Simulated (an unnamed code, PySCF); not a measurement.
Reaction R1 → P1 + P2, each structure at its B3LYP-D3(BJ)/def2-SVP stationary point, reached from a drawn start (curvature not checked).
R1: H12Si5 (SMILES [SiH3][Si]([SiH3])([SiH3])[SiH3]), charge 0, multiplicity 1.
P1: SiH2 (SMILES [SiH2]), charge 0, multiplicity 1.
P2: H10Si4 (SMILES [SiH3][SiH]([SiH3])[SiH3]), charge 0, multiplicity 1.

P less R. No zero-point or thermal terms.

Correlated levels freeze the cores. CBS(a, b) extrapolates the correlation energy as X⁻³ and adds the Hartree–Fock energy of set b.

Codes used: unnamed code; PySCF for the D3/D4 terms. No computed number here is a measurement.

Task: Predict the reaction energy from MP2/CBS(cc-pV(T+d)Z, cc-pV(Q+d)Z) + ΔCCSD(T)/cc-pV(T+d)Z.

Result: 61.4 kcal/mol

Task: What is the computed reaction energy (CCSD(T)/cc-pV(D+d)Z)?

Result: 56.3 kcal/mol

Task: What is the computed reaction energy (BLYP-D3(BJ)/def2-TZVPP)?

Result: 59.0 kcal/mol
